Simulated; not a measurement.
AlMe2(CN) (C₃H₆AlN). Charge 0, multiplicity 3. Geometry PBE0-D4/def2-SVP, that of the neutral singlet; atoms count from 1.

Cartesian coordinates in Å:
```
Al -0.1830 0.0544 0.2170
C -0.7061 0.6684 -1.5515
H -0.8739 -0.1886 -2.2270
H 0.0923 1.2727 -2.0153
H -1.6273 1.2710 -1.5428
C 1.4522 -0.8990 0.6591
H 2.3348 -0.2583 0.4872
H 1.5846 -1.7834 0.0126
H 1.4842 -1.2353 1.7068
C -1.4136 0.4358 1.6893
N -2.1443 0.6623 2.5646
```

At PBE0-D4/def2-TZVP a singlet of charge 0 lies 4.99 eV below the triplet at the same geometry.

(1) Estimate the Mulliken populations from the PBE0/def2-TZVP orbitals of the program.

(2) Where does the spin sit?

(3) And the Mayer bond orders between heavy atoms (over 0.3)?

## Answers

(1) 
| atom | charge (e) | spin (α − β) |
| --- | --- | --- |
| Al1 | 0.18 | 0.97 |
| C2 | -0.48 | 0.37 |
| H3 | 0.18 | 0.01 |
| H4 | 0.18 | 0.00 |
| H5 | 0.20 | 0.01 |
| C6 | -0.48 | 0.37 |
| H7 | 0.18 | 0.01 |
| H8 | 0.18 | 0.00 |
| H9 | 0.20 | 0.01 |
| C10 | -0.27 | -0.06 |
| N11 | -0.06 | 0.32 |
Mulliken values depend strongly on the basis.

(2) Summed by element: Al 0.97, C 0.68, H 0.03, N 0.32, of 2 unpaired in all. Largest on single atoms: Al1 0.97, C2 0.37, C6 0.37.

(3) Al1–C2 0.81 (1.94 Å); Al1–C6 0.81 (1.94 Å); Al1–C10 1.02 (1.96 Å); C10–N11 2.74 (1.16 Å).
